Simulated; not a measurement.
Reactions of `C#[C][SnH2][CH3]`.

Computed with an electronic-structure code on PBE0-D4/def2-TZVP structures; ΔE is electronic, products minus reactants. CCSD(T)/CBS is the MP2 limit (def2-TZVPP, def2-QZVPP) plus CCSD(T) − MP2 in def2-TZVPP, frozen cores. This one scheme is used for every species. DFT in def2-TZVPP. Elements past krypton have def2 core potentials. For Se, Sn outer-core shells are correlated without core-valence functions, which leaves a few kJ/mol of doubt a bond. Scalar relativity is left out up to krypton. Each species was taken in one conformer, which may not be the lowest.

```tsv
reaction	CCSD(T)/CBS(def2) (kcal/mol)
`C#[C][SnH2][CH3]` + H₂Se → `[CH3][SnH2][SeH]` + `C#C`	-15.2
`C#[C][SnH2][CH3]` + `C=C(O)C(=C)F` → `C=[C](F)[SnH2][CH3]` + `C#CC(=C)O`	11.7
`C#[C][SnH2][CH3]` + `NC(N)=S` → `CNC(N)=S` + `C#[C][SnH3]`	14.0
`C#[C][SnH2][CH3]` + `N[SiH2][SiH2]N` → `C[SiH](N)[SiH2]N` + `C#[C][SnH3]`	-2.3
`C#[C][SnH2][CH3]` + `N=C(Cl)C=O` → `C#[C][SnH2][Cl]` + `CC(=N)C=O`	?
`C#[C][SnH2][CH3]` + `[SiH3]BO[SiH3]` → `[CH3][SnH2][BH][SiH3]` + `C#CO[SiH3]`	60.9
`C#[C][SnH2][CH3]` + `B[CH2][SnH2][F]` → `B[CH2][SnH2][CH3]` + `C#[C][SnH2][F]`	0.9
`C#[C][SnH2][CH3]` + `C=N` → `C=[N][SnH2][CH3]` + `C#C`	?
`C#[C][SnH2][CH3]` + `CSC[SeH]` → `C[S][SnH2][CH3]` + `C#CC[SeH]`	-12.0
`C#[C][SnH2][CH3]` + `N=CO` → `[CH3][SnH2][O]C=N` + `C#C`	?
```

Fill in the missing values. (Estimate.)

Computed: `C#[C][SnH2][CH3]` + `N=C(Cl)C=O` → `C#[C][SnH2][Cl]` + `CC(=N)C=O`: -28.5 kcal/mol; `C#[C][SnH2][CH3]` + `C=N` → `C=[N][SnH2][CH3]` + `C#C`: +6.1 kcal/mol; `C#[C][SnH2][CH3]` + `N=CO` → `[CH3][SnH2][O]C=N` + `C#C`: -0.5 kcal/mol.

Largest T1 diagnostic: 0.016, for `NC(N)=S`.

Wall-clock times of runs on species here (3 to 15 atoms): PBE0-D4/def2-TZVPP single point (28 runs), 0.4 to 8.5 s each on 2 to 4 threads, plus one NVIDIA H100 GPU for one of the runs; CCSD(T)/def2-TZVPP single point (28 runs), 1.1 s to 9.9 min each on 2 to 4 threads, plus one NVIDIA H100 GPU for 3 of the runs. They ran on various AMD EPYC, Arm Neoverse and Intel Xeon processors (where recorded). Some hosts and some GPUs were shared, so the times are rough. The program was a development build.
